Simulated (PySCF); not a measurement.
Two-dimensional NMR puzzle

Compound of formula C₈H₁₃PSi. Correlations simulated from computed shifts and the bond graph:

HSQC (one-bond C–H):
| δH | δC |
| --- | --- |
| 9.21 | 163.8 |
| 8.24 | 142.9 |
| 0.29 | -0.7 |

COSY cross peaks (H two or three bonds apart, from the bond graph; peaks can be absent where the dihedral angle is near 90°):
| δH | δH |
| --- | --- |
| 9.21 | 8.24 |

HMBC (two and three bonds, from the bond graph):
| δH | δC |
| --- | --- |
| 9.21 | 163.8, 146.6, 142.9 |
| 8.24 | 163.8, 146.6, 142.9 |
| 0.29 | 146.6, -0.7 |

Carbons without hydrogens: δ 146.6.

PySCF 2.14 calculation with PBE0/pcSseg-1 with gauge-including orbitals and structure optimised with GFN2-xTB; relativity neglected, one computed conformer, in vacuum, rapidly exchanging positions averaged.

References, each an isolated molecule treated in the same way: $^{1}$H and $^{13}$C against TMS.

Exchangeable hydrogens are left out of these lists.

Task: Which molecule is this?

Result: SMILES c1c([Si](C)(C)C)ccpc1.

Numbering as in the mapped SMILES `[CH3:1][Si:2]([CH3:3])([CH3:4])[c:5]1[cH:6][cH:7][p:8][cH:9][cH:10]1`. Each H is labelled by its parent atom.

δC 163.8 is C7/C9, an aromatic CH (δH 9.21). δC 146.6 is C5, a substituted aromatic carbon. δC 142.9 is C6/C10, an aromatic CH (δH 8.24). δC -0.7 is C1/C3/C4, a methyl carbon bonded to Si (δH 0.29). HMBC from δH 9.21 reaches the proton-free carbon C5. HMBC from δH 8.24 reaches the proton-free carbon C5. HMBC from δH 0.29 reaches the proton-free carbon C5. COSY links 9.21–8.24.

The data come from this structure; uniqueness wasn't tested.

Shifts are as computed. Against solution values, carbons near 30 ppm lie about +3 ppm off and those near 130 ppm about +5 ppm. Of 1211 compounds with measured shifts, 218 miss one by over three times the rms of a fit or turn the order of signals round; such compounds aren't used in these exercises.

The PBE0/pcSseg-1 NMR shielding run behind this (23 atoms in its input) took 2.7 min on one thread (processor not recorded).
